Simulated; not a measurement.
One change: `[Cl][Al]1[CH2][CH2]1` becomes `O[CH]1[CH2][Al]1[Cl]`.

PBE0-D4/def2-TZVP geometries, multiplicity 1. Each molecule was computed in one conformer, which needn't be the lowest.

```tsv
property	`[Cl][Al]1[CH2][CH2]1`
size of the dipole moment (PBE/def2-TZVPP) / D	0.38
LUMO energy (B3LYP/def2-TZVPP) / eV	-1.24
HOMO–LUMO gap (ωB97M-V/def2-TZVPP) / eV	9.06
HOMO–LUMO gap (PBE/def2-TZVPP) / eV	3.24
size of the dipole moment (ωB97M-V/def2-TZVPP) / D	0.17
LUMO energy (PBE0/def2-TZVPP) / eV	-0.98
```

(1) Give the same properties after the change, and the shifts. (Estimate.)

Answers

(1) Computed: 
```
                                          property  `O[CH]1[CH2][Al]1[Cl]`  shift
    size of the dipole moment (PBE/def2-TZVPP) / D                    1.11   0.73
               LUMO energy (B3LYP/def2-TZVPP) / eV                   -1.43  -0.19
           HOMO–LUMO gap (ωB97M-V/def2-TZVPP) / eV                    8.60  -0.46
               HOMO–LUMO gap (PBE/def2-TZVPP) / eV                    2.77  -0.47
size of the dipole moment (ωB97M-V/def2-TZVPP) / D                    1.36   1.19
                LUMO energy (PBE0/def2-TZVPP) / eV                   -1.19  -0.21
```

With PBE0 the HOMO rises by 0.26 eV and the LUMO falls by 0.21 eV, so the gap narrows by about 0.47 eV. PBE moves the HOMO by 0.31 eV and ωB97M-V by 0.27 eV. Dipoles are sizes alone; their direction can turn.

B3LYP here is the variant with VWN-RPA as its local correlation; programs differ in this.

Positive LUMOs are unbound, so they and the gaps depend on the basis.

Wall times of runs on species here (8 to 9 atoms): PBE0-D4/def2-TZVPP single point (2 runs), 2.8 to 3.2 s each on 2 to 4 threads; B97M-V/def2-TZVPP single point, 11 s on 2 threads; PBE0-D4/def2-TZVP relaxation (2 runs), 27 to 42 s each on 2 to 4 threads; PBE0-D4/def2-TZVP vibrational analysis, 2 min on 2 threads. They ran on Arm Neoverse V1 or Intel Xeon Platinum 8259CL. The hosts were shared, so the times are rough. The program was a development build.
